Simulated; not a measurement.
All-electron atom: the sulfur ion S2+ in [Ne] 3s1.5 3p2.5 (fractional occupations, a model configuration). Method: Dirac Kohn-Sham, PBEsol, spin-unpolarised, spherical densities, finite nucleus; open shells are shared between the two j in proportion to 2j + 1; Fermi nuclear charge, rms radius 3.2611 fm; computed with a radial shooting solver on a logarithmic mesh with Libxc functionals.

Radial electron density D(r) = 4 pi r^2 rho(r):

r (bohr),D(r) (e/bohr)
0.007559,1.552
0.009687,2.372
0.01241,3.559
0.01591,5.209
0.02055,7.471
0.02633,10.17
0.03374,13.17
0.04359,16.07
0.05585,17.97
0.07157,18.25
0.09246,16.62
0.1185,14.02
0.1518,12.19
0.1946,12.70
0.2513,15.39
0.3221,17.51
0.4127,16.35
0.5331,11.50
0.6832,6.170
0.8755,3.179
1.131,2.734
1.449,2.864
1.857,2.191
2.38,1.068
3.074,0.2978
3.939,0.04807
5.048,0.003770
6.521,0.0001043

D(r) has 3 maxima, at r = 0.0655, 0.341, 1.37 bohr, and minima at 0.164, 1.05 bohr, inside which lie 2.19, 10.42 electrons.

The run behind this took 0.06 s (wall time) on one thread (processor not recorded).
